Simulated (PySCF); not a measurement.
# How methods differ on the ionisation energy of Db⁷¹⁺

Db⁷¹⁺ [Ar] 3d10 4s2 4p4 (3P) → Db⁷²⁺ [Ar] 3d10 4s2 4p3 (4S), as a difference of total energies. Computed with PySCF 2.14 in an even-tempered Gaussian basis (17 s from 12 bohr⁻², ratio 2.5; 14 p from 16 bohr⁻², ratio 2.5; 7 d from 29 bohr⁻², ratio 2.5; 4 f from 78 bohr⁻², ratio 2.7; 4 g from 120 bohr⁻², ratio 2.7), with the spin-free X2C one-electron Hamiltonian (Gaussian nucleus). Correlated levels: outer shells: [Ne] frozen; virtual orbitals above 40 to 60 times the deepest correlated orbital energy dropped. The calculations carry no spin-orbit coupling.

```tsv
method	ionisation energy (eV)
UHF	5610.3
LDA	5614.7
PBE	5614.1
PBE0	5613.6
r2SCAN	5613.0
B2PLYP	5613.1
M06	5613.8
MP2 (outer shells)	5612.0
SCS-MP2 (outer shells)	5612.0
```

Spin-orbit coupling is strong in these open shells (close to jj coupling). The scalar numbers leave it out and a first-order estimate fails, so it can dominate the gap to the real levels.

Breit and QED terms and the two-electron picture change are absent.

For comparison: 5450 ± 60 eV (theoretical estimate listed by NIST; NIST Atomic Spectra Database, ionization energies).
